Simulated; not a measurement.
Values are calculated unless marked as measured or tabulated.
Bh0.75+, 106.25 electrons, occupied as [Rn] 5f14 6d5.25 7s1 (fractional occupations, a model configuration).

Level of theory: scalar-relativistic Kohn-Sham, PBE, spin-unpolarised, spherical densities, point nucleus (a radial shooting solver on a logarithmic mesh with Libxc functionals).

Energy parts (hartree):
total: -41568.8601
kinetic: 53655.3644
electron-nucleus: -109584.8321
Hartree: 14986.8779
exchange-correlation: -626.2703

Orbitals (lengths in bohr, moments of r in powers of bohr; <r^-3> diverges for s and p1/2):
| orbital | occ. | eigenvalue (hartree) | <1/r> | <r> | <r^-3> |
|---|---|---|---|---|---|
| 1s | 2 | -6276.805 | 169.8 | 0.01062 | - |
| 2s | 2 | -1249.880 | 39.96 | 0.04463 | - |
| 2p | 6 | -963.2435 | 29.46 | 0.04412 | 93470 |
| 3s | 2 | -330.4285 | 14.35 | 0.1161 | - |
| 3p | 6 | -253.5358 | 11.50 | 0.1247 | 24120 |
| 3d | 10 | -203.3153 | 10.43 | 0.1146 | 2256 |
| 4s | 2 | -91.83805 | 6.273 | 0.2482 | - |
| 4p | 6 | -66.96437 | 5.191 | 0.2758 | 6852 |
| 4d | 10 | -47.82860 | 4.661 | 0.2847 | 600.3 |
| 4f | 14 | -29.38274 | 4.313 | 0.2720 | 140.3 |
| 5s | 2 | -22.67706 | 2.942 | 0.4952 | - |
| 5p | 6 | -14.54568 | 2.432 | 0.5697 | 1877 |
| 5d | 10 | -7.75210 | 2.063 | 0.6490 | 142.0 |
| 5f | 14 | -1.52824 | 1.575 | 0.8307 | 21.51 |
| 6s | 2 | -3.81238 | 1.287 | 1.049 | - |
| 6p | 6 | -1.80768 | 0.9782 | 1.332 | 321.7 |
| 6d | 5.25 | -0.35851 | 0.6042 | 2.134 | 10.90 |
| 7s | 1 | -0.45656 | 0.4553 | 2.767 | - |

The highest occupied level is 6d at -9.755 eV. The density falls to 0.001 e/bohr^3 at r = 4.41 bohr. Summed over all electrons, <r^2> = 73.23 bohr^2, which gives a Langevin (diamagnetic) susceptibility term of -58 x 10^-6 cm^3/mol.

The calculation behind this took 0.16 s on one thread (processor not recorded).
